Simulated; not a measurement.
Q: Charge is removed step by step from the 5s1/2 level of neutral cadmium, starting from [Kr] 4d10 5s2. Level of theory: Dirac Kohn-Sham, BLYP, spin-unpolarised, spherical densities, point nucleus (a radial shooting solver on a logarithmic mesh with Libxc functionals). At the starting occupation the eigenvalue is -5.650 eV. Estimate the energy to remove one whole electron from this level, the eigenvalue at the end, and how far E(n) bends from a straight line.

A: Delta-SCF 9.320 eV; final eigenvalue -13.163 eV; the deviation from the straight line is -0.940 eV at 0.5 electron removed, the largest on the grid computed. Slater's transition state (half an electron removed) gives 9.276 eV. Integrating minus the eigenvalue over the occupation (Janak's theorem) gives 9.320 eV. The mean slope of the eigenvalue, de/dn, is 7.51 eV per electron. Ionisation energy of Cd in the NIST Atomic Spectra Database: 8.994 eV (measured).

Beside tabulated values, note that spin-unpolarised runs miss the spin-polarisation part of the exchange energy of open shells.

Time and hardware: 9 timed runs behind this needed 0.12 to 0.17 s of wall time each (median 0.15 s), on one thread (processor not recorded).
